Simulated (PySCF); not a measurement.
Atom-mapped SMILES (the numbers label the heavy atoms): `[F:1][B:2]([F:3])[CH2:4][CH2:5][Br:6]` (H(Xn): hydrogen on atom n).

Geometry: PBE0-D3(BJ)/def2-SVP; GIAO absolute shieldings from PySCF, gas phase, non-relativistic, averaged over equivalent atoms.

At PBE0/pcSseg-0 (78 basis functions):
| atoms | σ (ppm) |
| --- | --- |
| F1/F3 | 227.4 |
| B2 | 75.3 |
| C5 | 159.3 |
| C4 | 171.8 |
| Br6 | 2285.3 |
| H(C5) | 30.04 |
| H(C4) | 31.42 |

Q: What do these become at B3LYP/pcSseg-2?

A: 
```
atoms  σ at B3LYP/pcSseg-2  change
F1/F3                245.5   +18.1
   B2                 68.6    -6.7
   C5                138.6   -20.7
   C4                156.0   -15.8
  Br6               2204.6   -80.7
H(C5)                27.91   -2.13
H(C4)                29.74   -1.68
```

The largest change is at Br6 (bromine bonded to C). Cost: 299 basis functions, 69 s wall time on 1 thread of an Arm Neoverse N1, shared host.

Spin–orbit coupling is missing: it shields a carbon bonded to bromine, so the measured shift of such a carbon is lower than the computed one. A carbon bonded to boron is broadened by the quadrupolar boron nucleus and is often missing from a measured spectrum.
